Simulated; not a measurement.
Series: metal phthalocyanines. Isolated molecules, 0 K electronic values unless said otherwise. Each species was relaxed from one start; no search for lower structures was made at this level. Multiplicities of some members were assumed. In the def2 sets, heavy atoms carry core potentials.

The HOMO from two functionals at the same geometries (PBE-D3(BJ)/def2-SVP), both: PBE-D3(BJ)/def2-SVP and PBE0-D3(BJ)/def2-SVP.

| species | PBE0-D3(BJ)/def2-SVP (eV) |
|---|---|
| Zn, multiplicity 1 | -5.37 |
| Pd, multiplicity 1 (Pd phthalocyanine) | -5.46 |
| chloroaluminium, multiplicity 1 | -5.51 |
| F16, Zn (hexadecafluoro Zn phthalocyanine) | -6.15 |

Problem. What does PBE-D3(BJ)/def2-SVP give for each?

Solution. 
- Zn, multiplicity 1: -4.91
- Pd, multiplicity 1 (Pd phthalocyanine): -4.99
- chloroaluminium, multiplicity 1: -5.04
- F16, Zn (hexadecafluoro Zn phthalocyanine): -5.40
Over these rows, drawn at random from the members with no instability flagged (it was tested for open shells, ions and some series alone), PBE minus PBE0-D3(BJ): mean +0.54 eV, from +0.46 eV to +0.75 eV.
